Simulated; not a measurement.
An input meant for the cluster Be2I2⁺ (charge 1, doublet; with a point charge).

```yaml
crystal:
  periodic: [false, false, false]
  atoms:
    - {symbol: Be, position_ang: [-1.766911, -1.690693, 0.026119]}
    - {symbol: Be, position_ang: [0.668549, 0.628319, -0.010260]}
    - {symbol: I, position_ang: [0.624197, -1.664252, -0.083318]}
    - {symbol: I, position_ang: [0.474165, 2.726625, 0.067459]}
basis:
  gaussian: {orbitals: def2-TZVPP, point_charges: [{charge: -1.00, position_ang: [5.247, 0.643, -0.804]}]}
total_charge: 1
magnetization: {spin_polarized: true, initial_magnetization: 2}
hamiltonian: {xc: {name: RPBE}, dispersion: d3bjatm}
```

```sh
$ dft run in.yaml --threads 4 --pin off --events-out ev --progress --plain --max-ram 3916MiB
```

It prints (some lines left out):

```
Error: a molecule whose nuclei and cores have a total charge of 58 cannot have a net charge of 1 together with 2 unpaired electrons
```

In this input the number of unpaired electrons doesn't fit the electron count. The input was rejected before any iteration.

The run behind this (4 atoms in its input) lasted 0.05 s of wall time on 4 threads of Arm Neoverse N1. The host was shared with other jobs. The program was a development build.
